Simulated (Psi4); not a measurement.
C$_{5}$H$_{5}$N, charge -1, doublet, geometry from GFN2-xTB (a state made from the parent by changing its charge; the spin is typed, not shown lowest) (a gas-phase anion, which may not be bound at this level). Base run: BLYP/STO-3G run with Psi4.

Here is a job for Psi4.
```
memory 2 GB

molecule mol {
-1 2
  C    -0.469262    1.338670    0.044168
  C    -1.340633    0.231485   -0.156907
  C    -0.839808   -1.031425   -0.190982
  N     0.483385   -1.378957   -0.045497
  C     1.303472   -0.291274    0.147341
  C     0.906334    1.007443    0.197784
  H    -0.827529    2.360703    0.077889
  H    -2.410489    0.400801   -0.283336
  H    -1.503993   -1.885674   -0.345060
  H     2.358447   -0.551836    0.264637
  H     1.639251    1.799320    0.355927
}

set basis sto-3g
set reference uks

energy('blyp')
print_variables()
```

Each row names what was changed in the base input (with any setting that the change needs).

| change | ΔE vs base (µEh) | SCF cycles | grid points | basis functions |
|---|---|---|---|---|
| base | 0.0 | 10 | 231065 | 35 |
| dft_spherical_points = 974 | 8.9 | 10 | 743639 | 35 |
| scf_type = out_of_core | 1897 | 10 | 231065 | 35 |
| df_basis_scf = cc-pvtz-jkfit | 1639 | 10 | 231065 | 35 |
| dft_spherical_points = 590 | 8.7 | 10 | 450638 | 35 |
| dft_spherical_points = 434 | 8.6 | 10 | 331763 | 35 |
| scf_type = pk | 1897 | 10 | 231065 | 35 |
| diis_max_vecs = 15 | 0.0 | 10 | 231065 | 35 |
| damping_percentage = 20 | 0.7 | 19 | 231065 | 35 |
| soscf = true | 0.0 | 7 | 231065 | 35 |
| dft_nuclear_scheme = stratmann | 0.9 | 10 | 214612 | 35 |
| scf_type = cd | 1678 | 10 | 231065 | 35 |
| basis_guess = true | 0.0 | 8 | 231065 | 35 |

Open shells are given as the SCF converged; they aren't shown to be the lowest states, and a large step between rows can be another state.

A gas-phase anion may not be bound at this level; its values then depend on the basis.
